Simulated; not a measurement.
`CC(F)C=[Se]` and `C[CH](F)[InH2]` differ in one atom or group.

PBE0-D4/def2-TZVP geometries, multiplicity 1. Each molecule was computed in one conformer, which needn't be the lowest.

Elements past krypton have def2 core potentials. Scalar relativity is left out up to krypton.

```csv
property,`CC(F)C=[Se]`
HOMO energy (PBE/def2-TZVPP) / eV,-5.14
LUMO energy (PBE/def2-TZVPP) / eV,-3.40
size of the dipole moment (PBE/def2-TZVPP) / D,2.97
LUMO energy (PBE0/def2-TZVPP) / eV,-2.56
size of the dipole moment (ωB97M-V/def2-TZVPP) / D,3.04
LUMO energy (ωB97M-V/def2-TZVPP) / eV,-0.48
```

(1) What does the change do to each property? (Best estimate.)

Answers

(1) The calculation gave: 
```json
{"property": "HOMO energy (PBE/def2-TZVPP) / eV", "`C[CH](F)[InH2]`": "-5.83", "shift": "-0.69"}
{"property": "LUMO energy (PBE/def2-TZVPP) / eV", "`C[CH](F)[InH2]`": "-2.54", "shift": "0.86"}
{"property": "size of the dipole moment (PBE/def2-TZVPP) / D", "`C[CH](F)[InH2]`": "1.65", "shift": "-1.32"}
{"property": "LUMO energy (PBE0/def2-TZVPP) / eV", "`C[CH](F)[InH2]`": "-1.79", "shift": "0.77"}
{"property": "size of the dipole moment (ωB97M-V/def2-TZVPP) / D", "`C[CH](F)[InH2]`": "1.77", "shift": "-1.27"}
{"property": "LUMO energy (ωB97M-V/def2-TZVPP) / eV", "`C[CH](F)[InH2]`": "-0.33", "shift": "0.15"}
```

With PBE0 the HOMO falls by 0.73 eV and the LUMO rises by 0.77 eV, so the gap widens by about 1.50 eV. PBE moves the HOMO by -0.69 eV and ωB97M-V by -0.71 eV. Dipoles are sizes alone; their direction can turn.

Spin–orbit coupling is left out; it splits and shifts lone-pair levels of the heavy atoms by tenths of an eV.

Wall times of runs on species here (10 atoms): PBE0-D4/def2-TZVPP single point (2 runs), 2.6 to 4.5 s each on 2 to 4 threads; wB97M-V/def2-TZVPP single point (2 runs), 11 to 19 s each on 2 to 4 threads; B97M-V/def2-TZVPP single point, 17 s on 2 threads; PBE0-D4/def2-TZVP relaxation (2 runs), 18 to 98 s each on 2 to 4 threads; PBE0-D4/def2-TZVP vibrational analysis, 3.6 min on 2 threads. They ran on Arm Neoverse V1 or Arm Neoverse V2. The hosts were shared with other jobs. The program was a development build.
